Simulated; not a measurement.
Computed order of ionisation of flerovium. At each step one electron was removed from each of the four highest sub-shells of the ion before, moves of one valence electron (up to charge 6) and the configuration listed by NIST were tried, and the lowest configuration was kept. Calculated with a radial shooting solver on a logarithmic mesh with Libxc functionals: Dirac Kohn-Sham, PBE, spin-unpolarised, spherical densities, finite nucleus; Fermi nuclear charge, rms radius of each element as measured or else 0.836 A^(1/3) + 0.57 fm. Sub-shells are occupied by j as written (lower j first in brackets).

| species | lowest configuration found | margin to the next tried (eV) | IE (eV) |
|---|---|---|---|
| Fl28+ | [Hg] 5f(5/2: 6, 7/2: 0) | 9.965 | 787.92 |
| Fl29+ | [Hg] 5f(5/2: 5, 7/2: 0) | 4.094 | 824.90 |
| Fl30+ | [Xe] 4f14 5d10 5f(5/2: 5, 7/2: 0) 6s1 | 1.433 | 854.65 |
| Fl31+ | [Xe] 4f14 5d10 5f(5/2: 5, 7/2: 0) | 4.965 | 893.16 |
| Fl32+ | [Xe] 4f14 5d10 5f(5/2: 4, 7/2: 0) | 207.78 | 932.86 |
| Fl33+ | [Xe] 4f14 5d10 5f(5/2: 3, 7/2: 0) | 208.51 | 973.07 |
| Fl34+ | [Xe] 4f14 5d10 5f(5/2: 2, 7/2: 0) | 209.19 | 1013.8 |
| Fl35+ | [Xe] 4f14 5d10 5f(5/2: 1, 7/2: 0) | 209.82 | 1055.0 |
| Fl36+ | [Xe] 4f14 5d10 | 210.42 | 1307.7 |
| Fl37+ | [Xe] 4f14 5d(3/2: 4, 5/2: 5) | 43.152 | 1350.9 |
| Fl38+ | [Xe] 4f14 5d(3/2: 4, 5/2: 4) | 43.798 | 1394.5 |
| Fl39+ | [Xe] 4f14 5d(3/2: 4, 5/2: 3) | 44.449 | 1438.5 |

Spin polarisation and multiplet splitting are left out, so open shells lie too high by an amount that depends on their filling.

Cost: 13 timed runs behind this took 0.1 to 0.13 s of wall time each (median 0.12 s), on one thread (processor not recorded).
